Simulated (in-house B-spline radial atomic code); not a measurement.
Orbital energies and mean radii along the 15-electron series, configuration [Ne] 3s2 3p3. The effective charge is n√(-2ε), a non-relativistic measure. Computed with a B-spline radial code for spherical atoms: Dirac-Hartree-Fock, average of the configuration, finite nuclei.

```json
{"ion": "Yb55+", "Z": "70", "energy of 3p1/2 (Eh)": "-206.71", "mean radius of 3p1/2 (bohr)": "0.18733", "energy of 3s1/2 (Eh)": "-212.71", "mean radius of 3s1/2 (bohr)": "0.19887", "energy of 2p1/2 (Eh)": "-517.77", "mean radius of 2p1/2 (bohr)": "0.067872", "energy of 3p3/2 (Eh)": "-196.47", "mean radius of 3p3/2 (bohr)": "0.19801", "effective charge of 3p1/2": "60.998"}
{"ion": "Lu56+", "Z": "71", "energy of 3p1/2 (Eh)": "-214.26", "mean radius of 3p1/2 (bohr)": "0.18386", "energy of 3s1/2 (Eh)": "-220.4", "mean radius of 3s1/2 (bohr)": "0.19529", "energy of 2p1/2 (Eh)": "-536.25", "mean radius of 2p1/2 (bohr)": "0.066579", "energy of 3p3/2 (Eh)": "-203.31", "mean radius of 3p3/2 (bohr)": "0.19471", "effective charge of 3p1/2": "62.102"}
{"ion": "Hf57+", "Z": "72", "energy of 3p1/2 (Eh)": "?", "mean radius of 3p1/2 (bohr)": "?", "energy of 3s1/2 (Eh)": "?", "mean radius of 3s1/2 (bohr)": "?", "energy of 2p1/2 (Eh)": "?", "mean radius of 2p1/2 (bohr)": "?", "energy of 3p3/2 (Eh)": "?", "mean radius of 3p3/2 (bohr)": "?", "effective charge of 3p1/2": "?"}
{"ion": "Ta58+", "Z": "73", "energy of 3p1/2 (Eh)": "-229.85", "mean radius of 3p1/2 (bohr)": "0.17722", "energy of 3s1/2 (Eh)": "-236.27", "mean radius of 3s1/2 (bohr)": "0.18841", "energy of 2p1/2 (Eh)": "-574.44", "mean radius of 2p1/2 (bohr)": "0.064094", "energy of 3p3/2 (Eh)": "-217.35", "mean radius of 3p3/2 (bohr)": "0.18839", "effective charge of 3p1/2": "64.321"}
{"ion": "W59+", "Z": "74", "energy of 3p1/2 (Eh)": "-237.89", "mean radius of 3p1/2 (bohr)": "0.17403", "energy of 3s1/2 (Eh)": "-244.45", "mean radius of 3s1/2 (bohr)": "0.18512", "energy of 2p1/2 (Eh)": "-594.17", "mean radius of 2p1/2 (bohr)": "0.062897", "energy of 3p3/2 (Eh)": "-224.56", "mean radius of 3p3/2 (bohr)": "0.18537", "effective charge of 3p1/2": "65.437"}
{"ion": "Re60+", "Z": "75", "energy of 3p1/2 (Eh)": "-246.1", "mean radius of 3p1/2 (bohr)": "0.17093", "energy of 3s1/2 (Eh)": "-252.81", "mean radius of 3s1/2 (bohr)": "0.18191", "energy of 2p1/2 (Eh)": "-614.33", "mean radius of 2p1/2 (bohr)": "0.06173", "energy of 3p3/2 (Eh)": "-231.89", "mean radius of 3p3/2 (bohr)": "0.18245", "effective charge of 3p1/2": "66.557"}
{"ion": "Os61+", "Z": "76", "energy of 3p1/2 (Eh)": "-254.49", "mean radius of 3p1/2 (bohr)": "0.16792", "energy of 3s1/2 (Eh)": "-261.34", "mean radius of 3s1/2 (bohr)": "0.17879", "energy of 2p1/2 (Eh)": "-634.94", "mean radius of 2p1/2 (bohr)": "0.060591", "energy of 3p3/2 (Eh)": "-239.34", "mean radius of 3p3/2 (bohr)": "0.1796", "effective charge of 3p1/2": "67.681"}
{"ion": "Ir62+", "Z": "77", "energy of 3p1/2 (Eh)": "-263.05", "mean radius of 3p1/2 (bohr)": "0.16498", "energy of 3s1/2 (Eh)": "-270.05", "mean radius of 3s1/2 (bohr)": "0.17574", "energy of 2p1/2 (Eh)": "-655.99", "mean radius of 2p1/2 (bohr)": "0.059478", "energy of 3p3/2 (Eh)": "-246.92", "mean radius of 3p3/2 (bohr)": "0.17684", "effective charge of 3p1/2": "68.81"}
{"ion": "Pt63+", "Z": "78", "energy of 3p1/2 (Eh)": "-271.78", "mean radius of 3p1/2 (bohr)": "0.16212", "energy of 3s1/2 (Eh)": "-278.93", "mean radius of 3s1/2 (bohr)": "0.17278", "energy of 2p1/2 (Eh)": "-677.5", "mean radius of 2p1/2 (bohr)": "0.058391", "energy of 3p3/2 (Eh)": "-254.62", "mean radius of 3p3/2 (bohr)": "0.17416", "effective charge of 3p1/2": "69.943"}
{"ion": "Au64+", "Z": "79", "energy of 3p1/2 (Eh)": "-280.7", "mean radius of 3p1/2 (bohr)": "0.15933", "energy of 3s1/2 (Eh)": "-288", "mean radius of 3s1/2 (bohr)": "0.16989", "energy of 2p1/2 (Eh)": "-699.48", "mean radius of 2p1/2 (bohr)": "0.057328", "energy of 3p3/2 (Eh)": "-262.45", "mean radius of 3p3/2 (bohr)": "0.17155", "effective charge of 3p1/2": "71.081"}
{"ion": "Hg65+", "Z": "80", "energy of 3p1/2 (Eh)": "-289.8", "mean radius of 3p1/2 (bohr)": "0.15661", "energy of 3s1/2 (Eh)": "-297.25", "mean radius of 3s1/2 (bohr)": "0.16707", "energy of 2p1/2 (Eh)": "-721.94", "mean radius of 2p1/2 (bohr)": "0.056289", "energy of 3p3/2 (Eh)": "-270.4", "mean radius of 3p3/2 (bohr)": "0.16901", "effective charge of 3p1/2": "72.224"}
{"ion": "Tl66+", "Z": "81", "energy of 3p1/2 (Eh)": "-299.08", "mean radius of 3p1/2 (bohr)": "0.15395", "energy of 3s1/2 (Eh)": "-306.69", "mean radius of 3s1/2 (bohr)": "0.16431", "energy of 2p1/2 (Eh)": "-744.88", "mean radius of 2p1/2 (bohr)": "0.055271", "energy of 3p3/2 (Eh)": "-278.48", "mean radius of 3p3/2 (bohr)": "0.16653", "effective charge of 3p1/2": "73.372"}
{"ion": "Pb67+", "Z": "82", "energy of 3p1/2 (Eh)": "-308.55", "mean radius of 3p1/2 (bohr)": "0.15136", "energy of 3s1/2 (Eh)": "-316.33", "mean radius of 3s1/2 (bohr)": "0.16163", "energy of 2p1/2 (Eh)": "-768.32", "mean radius of 2p1/2 (bohr)": "0.054275", "energy of 3p3/2 (Eh)": "-286.68", "mean radius of 3p3/2 (bohr)": "0.16413", "effective charge of 3p1/2": "74.525"}
{"ion": "Bi68+", "Z": "83", "energy of 3p1/2 (Eh)": "?", "mean radius of 3p1/2 (bohr)": "?", "energy of 3s1/2 (Eh)": "?", "mean radius of 3s1/2 (bohr)": "?", "energy of 2p1/2 (Eh)": "?", "mean radius of 2p1/2 (bohr)": "?", "energy of 3p3/2 (Eh)": "?", "mean radius of 3p3/2 (bohr)": "?", "effective charge of 3p1/2": "?"}
{"ion": "Po69+", "Z": "84", "energy of 3p1/2 (Eh)": "?", "mean radius of 3p1/2 (bohr)": "?", "energy of 3s1/2 (Eh)": "?", "mean radius of 3s1/2 (bohr)": "?", "energy of 2p1/2 (Eh)": "?", "mean radius of 2p1/2 (bohr)": "?", "energy of 3p3/2 (Eh)": "?", "mean radius of 3p3/2 (bohr)": "?", "effective charge of 3p1/2": "?"}
{"ion": "At70+", "Z": "85", "energy of 3p1/2 (Eh)": "-338.14", "mean radius of 3p1/2 (bohr)": "0.14394", "energy of 3s1/2 (Eh)": "-346.4", "mean radius of 3s1/2 (bohr)": "0.15392", "energy of 2p1/2 (Eh)": "-841.73", "mean radius of 2p1/2 (bohr)": "0.051407", "energy of 3p3/2 (Eh)": "-312.05", "mean radius of 3p3/2 (bohr)": "0.15727", "effective charge of 3p1/2": "78.016"}
{"ion": "Rn71+", "Z": "86", "energy of 3p1/2 (Eh)": "-348.41", "mean radius of 3p1/2 (bohr)": "0.14158", "energy of 3s1/2 (Eh)": "-356.83", "mean radius of 3s1/2 (bohr)": "0.15147", "energy of 2p1/2 (Eh)": "-867.27", "mean radius of 2p1/2 (bohr)": "0.050489", "energy of 3p3/2 (Eh)": "-320.77", "mean radius of 3p3/2 (bohr)": "0.1551", "effective charge of 3p1/2": "79.192"}
{"ion": "Fr72+", "Z": "87", "energy of 3p1/2 (Eh)": "-358.88", "mean radius of 3p1/2 (bohr)": "0.13926", "energy of 3s1/2 (Eh)": "-367.47", "mean radius of 3s1/2 (bohr)": "0.14907", "energy of 2p1/2 (Eh)": "-893.37", "mean radius of 2p1/2 (bohr)": "0.049587", "energy of 3p3/2 (Eh)": "-329.61", "mean radius of 3p3/2 (bohr)": "0.15299", "effective charge of 3p1/2": "80.373"}
{"ion": "Ra73+", "Z": "88", "energy of 3p1/2 (Eh)": "-369.56", "mean radius of 3p1/2 (bohr)": "0.137", "energy of 3s1/2 (Eh)": "-378.33", "mean radius of 3s1/2 (bohr)": "0.14671", "energy of 2p1/2 (Eh)": "-920.04", "mean radius of 2p1/2 (bohr)": "0.048702", "energy of 3p3/2 (Eh)": "-338.58", "mean radius of 3p3/2 (bohr)": "0.15092", "effective charge of 3p1/2": "81.561"}
```

Fill in the row of Hf57+.

energy of 3p1/2 (Eh): -221.97; mean radius of 3p1/2 (bohr): 0.18049; energy of 3s1/2 (Eh): -228.25; mean radius of 3s1/2 (bohr): 0.1918; energy of 2p1/2 (Eh): -555.13; mean radius of 2p1/2 (bohr): 0.065321; energy of 3p3/2 (Eh): -210.27; mean radius of 3p3/2 (bohr): 0.1915; effective charge of 3p1/2: 63.21.

Fill in the row of Bi68+.

energy of 3p1/2 (Eh): -318.22; mean radius of 3p1/2 (bohr): 0.14883; energy of 3s1/2 (Eh): -326.15; mean radius of 3s1/2 (bohr): 0.159; energy of 2p1/2 (Eh): -792.26; mean radius of 2p1/2 (bohr): 0.0533; energy of 3p3/2 (Eh): -295.01; mean radius of 3p3/2 (bohr): 0.16178; effective charge of 3p1/2: 75.683.

Fill in the row of Po69+.

energy of 3p1/2 (Eh): -328.08; mean radius of 3p1/2 (bohr): 0.14636; energy of 3s1/2 (Eh): -336.18; mean radius of 3s1/2 (bohr): 0.15643; energy of 2p1/2 (Eh): -816.73; mean radius of 2p1/2 (bohr): 0.052344; energy of 3p3/2 (Eh): -303.47; mean radius of 3p3/2 (bohr): 0.1595; effective charge of 3p1/2: 76.847.

How does the screening of 3p1/2 change?

Z less the effective charge goes from 9.00 at Z = 70 to 6.44 at Z = 88; as the effective charge is taken from the energy by the non-relativistic formula, relativistic binding enters this too.

Timing: 19 timed runs behind this took 0.26 to 0.76 s of wall time each (median 0.43 s), on one thread (processor not recorded).
